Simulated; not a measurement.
Relaxation of a periodic cell of 37 atoms, SiB₁₆H₄N₁₆ (surface hBN monolayer, adsorbate SiH4), to a largest force component of 0.08 eV/Å in at most 25 steps.

All numbers below come from an electronic-structure code, DFT PBEsol, scalar-relativistic, plane waves, PAW. Settings: accuracy low, PAW set soft_1, cutoff 420 eV, k mesh 1x1x1, fermi-dirac smearing 0.05 eV, no spin polarisation.

```xyz
37
Lattice="10.0400 0.0000 0.0000 -5.0200 8.6949 0.0000 0.0000 0.0000 12.0000" Properties=species:S:1:pos:R:3:forces:R:3
B 0.000 0.000 1.000 0.00 0.00 0.00
N 1.255 0.725 1.000 0.00 0.01 0.01
B -1.255 2.174 1.000 0.01 0.00 -0.01
N 0.000 2.898 1.000 -0.04 -0.02 -0.19
B -2.510 4.347 1.000 0.03 0.03 -0.07
N -1.255 5.072 1.000 -0.18 0.09 -0.49
B -3.765 6.521 1.000 0.01 -0.01 0.00
N -2.510 7.246 1.000 0.01 0.00 0.01
B 2.510 0.000 1.000 -0.01 -0.01 0.00
N 3.765 0.725 1.000 0.01 0.00 0.00
B 1.255 2.174 1.000 -0.02 -0.02 -0.02
N 2.510 2.898 1.000 0.01 0.03 -0.07
B 0.000 4.347 1.000 -0.13 -0.11 -0.36
N 1.255 5.072 1.000 -0.09 -0.19 -0.57
B -1.255 6.521 1.000 -0.05 -0.05 -0.07
N 0.000 7.246 1.000 0.04 -0.05 -0.01
B 5.020 0.000 1.000 0.00 0.04 0.01
N 6.275 0.725 1.000 0.00 -0.01 0.00
B 3.765 2.174 1.000 0.02 -0.01 0.00
N 5.020 2.898 1.000 -0.01 0.01 0.00
B 2.510 4.347 1.000 0.12 -0.08 -0.11
N 3.765 5.072 1.000 -0.08 -0.02 0.02
B 1.255 6.521 1.000 0.00 0.20 -0.08
N 2.510 7.246 1.000 -0.06 -0.06 -0.02
B 7.530 0.000 1.000 0.00 0.04 0.01
N 8.785 0.725 1.000 -0.01 -0.01 0.00
B 6.275 2.174 1.000 0.00 0.00 0.01
N 7.530 2.898 1.000 0.00 0.01 0.03
B 5.020 4.347 1.000 0.04 -0.02 0.01
N 6.275 5.072 1.000 -0.02 0.00 0.01
B 3.765 6.521 1.000 0.03 0.01 0.02
N 5.020 7.246 1.000 -0.02 -0.01 0.00
Si 0.635 4.725 3.720 0.20 0.13 0.72
H -0.759 4.795 3.227 -0.09 0.00 0.24
H 1.271 3.484 3.227 0.17 -0.18 0.16
H 1.391 5.896 3.227 0.12 0.29 0.46
H 0.635 4.725 5.200 -0.03 -0.04 0.37
```

Where does it end, and by what steps?

It converged. The force dipped under the threshold on the way, but the program's further checks kept it going. Limits of this set-up: coarse k mesh, slab without dipole correction, no dispersion correction for a molecule that may bind weakly, PAW files made for another functional, low accuracy level. After 6 steps the energy has fallen by 0.520 eV; H36 moved furthest, 0.88 Å.

| step | energy less start (eV) | largest force component (eV/Å) | accepted |
| --- | --- | --- | --- |
| 0 | 0.0000 | 0.719 | yes |
| 1 | -0.3247 | 0.280 | yes |
| 2 | -0.4433 | 0.138 | yes |
| 3 | -0.4983 | 0.047 | yes |
| 4 | -0.5139 | 0.094 | yes |
| 5 | -0.5175 | 0.067 | yes |
| 6 | -0.5196 | 0.035 | yes |

```xyz
37
Lattice="10.0400 0.0000 0.0000 -5.0200 8.6949 0.0000 0.0000 0.0000 12.0000" Properties=species:S:1:pos:R:3
B -0.050 -0.023 0.892
N 1.205 0.702 0.892
B -1.304 2.151 0.891
N -0.049 2.876 0.893
B -2.560 4.324 0.886
N -1.304 5.049 0.887
B -3.815 6.498 0.889
N -2.560 7.222 0.888
B 2.460 -0.023 0.890
N 3.715 0.701 0.891
B 1.206 2.151 0.893
N 2.461 2.875 0.890
B -0.050 4.324 0.896
N 1.206 5.050 0.908
B -1.304 6.498 0.890
N -0.050 7.223 0.894
B 4.970 -0.023 0.893
N 6.225 0.702 0.893
B 3.716 2.151 0.890
N 4.970 2.875 0.890
B 2.461 4.324 0.899
N 3.716 5.049 0.895
B 1.206 6.499 0.901
N 2.461 7.223 0.896
B 7.480 -0.023 0.894
N 8.735 0.702 0.892
B 6.225 2.151 0.890
N 7.480 2.875 0.886
B 4.971 4.324 0.890
N 6.225 5.049 0.887
B 3.715 6.498 0.896
N 4.970 7.223 0.893
Si 0.952 4.872 4.406
H -0.431 4.948 3.840
H 1.644 3.654 3.881
H 1.722 6.096 4.018
H 0.871 4.791 5.899
```

Time of the run: 2.1 min on 1 thread of Arm Neoverse N1, on a shared host, peak memory 0.8 GiB.
